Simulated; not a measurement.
Gas-phase electronic energies from the program, PBE0-D4/def2-TZVP geometries. CBS: MP2 limit from def2 TZ/QZ plus the TZ coupled-cluster correction, frozen cores. This one scheme is used for every species. Functionals use def2-TZVPP. def2 core potentials past Kr. For I outer-core shells are correlated without core-valence functions, which leaves a few kJ/mol of doubt a bond. One conformer a species, not always the lowest.

Consider the formal exchange of groups at a C–Si bond: `C=C[SiH2]I` + `N[SiH3]` → `C=C[SiH2]N` + `[SiH3]I`.

```csv
species,B2PLYP energy (Eh)
`C=C[SiH2]I`,-666.11346
`N[SiH3]`,-347.13338
`C=C[SiH2]N`,-424.49674
`[SiH3]I`,-588.74960
```

Task: Work out ΔE.

Result: ΔE = (-424.49674) + (-588.74960) − (-666.11346) − (-347.13338) = 0.00050 Eh = +1.3 kJ/mol. CCSD(T)/CBS gives +1.7 kJ/mol.

Largest T1 diagnostic among the species: 0.011.

Leaving LDA and LC-ωPBE aside and taking each functional with its dispersion term where it has one, the values, not all of them listed here, spread over 1.4 kJ/mol, from CAM-B3LYP-D4 to BLYP-D4.

Wall-clock times of runs on species here (5 to 11 atoms): BLYP-D4/def2-TZVPP single point (4 runs), 0.5 to 4.4 s each; PBE0-D4/def2-TZVP vibrational analysis (4 runs), 15 s to 5.3 min each. They ran on 2 to 4 threads of Arm Neoverse V2 (where recorded). Some hosts were shared, and the program was a development build.
